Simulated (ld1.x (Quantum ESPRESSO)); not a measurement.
## Pa (Z = 91) TM: all-electron and pseudo phase curves

* Element: protactinium (Pa)
* Generator: ld1.x (Quantum ESPRESSO) 7.5
* Type: norm-conserving Troullier–Martins (Kleinman–Bylander form)
* Functional: LDA (PZ)
* Relativity: non-relativistic
* Frozen core: [Xe] 4f14 5d10 6s2
* Valence charge: 11
* Reference configuration: 5f2 6p6 6d1 7s2 7p0
* Partial waves: 6p (bound): rc 3.20 bohr; 6d (bound): rc 2.55 bohr; 5f (bound): rc 1.20 bohr; 7s (bound): rc 4.20 bohr
* Local potential: the s channel
* Core correction: Bessel-smoothed model core inside 1.05 bohr

The phase is arctan(r·u′/u) with u = r·R(r), unwrapped; energies in Ry, scanned from -4 to 5 Ry. A pole is an energy at which the radial function vanishes at the test radius. The pseudo phase is shifted by a multiple of π to meet the all-electron one at the reference energy, and phase errors are pseudo minus all-electron; the curves can meet again beyond the range given. Levels narrower than the energy grid can be missing from the lists of poles. n/a: not evaluated, since a narrow level or a reset projector energy made the automatic matching unsafe.

```json
{"channel": "s", "radius (bohr)": "4.57", "reference energy (Ry)": "-0.26", "poles, all-electron": "0.42, 3.56", "poles, pseudo": "0.39, 2.29, 4.60", "unbroken range about the reference energy with phases within 0.05 rad": "n/a", "phase error 1 Ry above the reference energy (rad)": "n/a"}
{"channel": "p", "radius (bohr)": "4.57", "reference energy (Ry)": "-1.60", "poles, all-electron": "-1.58, 0.93, 4.21", "poles, pseudo": "-1.58, 1.49", "unbroken range about the reference energy with phases within 0.05 rad": "below -0.5", "phase error 1 Ry above the reference energy (rad)": "+0.028"}
{"channel": "d", "radius (bohr)": "4.57", "reference energy (Ry)": "-0.29", "poles, all-electron": "-0.14, 2.04", "poles, pseudo": "-0.14, 2.58", "unbroken range about the reference energy with phases within 0.05 rad": "below 0.4", "phase error 1 Ry above the reference energy (rad)": "+0.389"}
{"channel": "f", "radius (bohr)": "4.57", "reference energy (Ry)": "-0.63", "poles, all-electron": "1.35, 3.94", "poles, pseudo": "2.08", "unbroken range about the reference energy with phases within 0.05 rad": "n/a", "phase error 1 Ry above the reference energy (rad)": "n/a"}
```

Phases in the d channel:

```
E (Ry)  all-electron  pseudo
 -4.00         1.460   1.460
 -3.52         1.452   1.452
 -3.04         1.442   1.442
 -2.56         1.430   1.430
 -2.08         1.413   1.413
 -1.60         1.387   1.388
 -1.12         1.342   1.343
 -0.64         1.201   1.205
 -0.16        -1.544  -1.540
  0.32        -1.894  -1.856
  0.80        -3.166  -2.507
  1.28        -4.486  -4.290
  1.76        -4.661  -4.578
  2.24        -4.744  -4.672
  2.72        -4.823  -4.727
  3.20        -4.988  -4.775
  3.68        -6.601  -4.835
  4.16        -7.641  -4.961
  4.64        -7.766  -5.740
```

The run behind this took 1.9 s of wall time on one thread (processor not recorded).
